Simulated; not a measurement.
Reactions of `C=[C](Cl)[AlH][CH3]`.

Gas-phase electronic energies from the program, PBE0-D4/def2-TZVP geometries. CCSD(T)/CBS adds triple-zeta CCSD(T) − MP2 to the extrapolated MP2 energy (def2 sets, frozen cores). This one scheme is used for every species. Functionals use def2-TZVPP. Elements past krypton have def2 core potentials. For Ge, Sn outer-core shells are correlated without core-valence functions, which leaves a few kJ/mol of doubt a bond. Scalar relativity is left out up to krypton. One conformer a species, not always the lowest.

| reaction | ωB97X-V (kJ/mol) | CCSD(T)/CBS(def2) (kJ/mol) |
| --- | --- | --- |
| `C=[C](Cl)[AlH][CH3]` + `[SnH4]` → `[CH3][AlH][SnH3]` + `C=CCl` | -25 | -31 |
| `C=[C](Cl)[AlH][CH3]` + `BO` → `B[O][AlH][CH3]` + `C=CCl` | -127 | -126 |
| `C=[C](Cl)[AlH][CH3]` + `[SiH3]N[SiH3]` → `[CH3][AlH][N]([SiH3])[SiH3]` + `C=CCl` | -93 | -94 |
| `C=[C](Cl)[AlH][CH3]` + `[SiH3]S` → `[CH3][AlH][S][SiH3]` + `C=CCl` | -113 | -114 |
| `C=[C](Cl)[AlH][CH3]` + `[SH][GeH3]` → `[CH3][AlH][S][GeH3]` + `C=CCl` | -112 | -114 |
| `C=[C](Cl)[AlH][CH3]` + CH₃OH → `C=C(Cl)OC` + `[CH3][AlH2]` | 58 | 72 |
| `C=[C](Cl)[AlH][CH3]` + `F[SiH]1[SiH2][SiH2]1` → `C=[C](Cl)[AlH][F]` + `C[SiH]1[SiH2][SiH2]1` | -77 | -79 |

Largest T1 diagnostic: 0.015, for `F[SiH]1[SiH2][SiH2]1`.

Wall times of runs on species here: CCSD(T)/def2-TZVPP single point (18 runs), 2.5 s to 3 min each. They ran on 2 to 4 threads of various AMD EPYC, Arm Neoverse and Intel Xeon processors (where recorded), plus one NVIDIA H100 GPU for 2 of the runs. Some shared hosts and GPUs; development build.
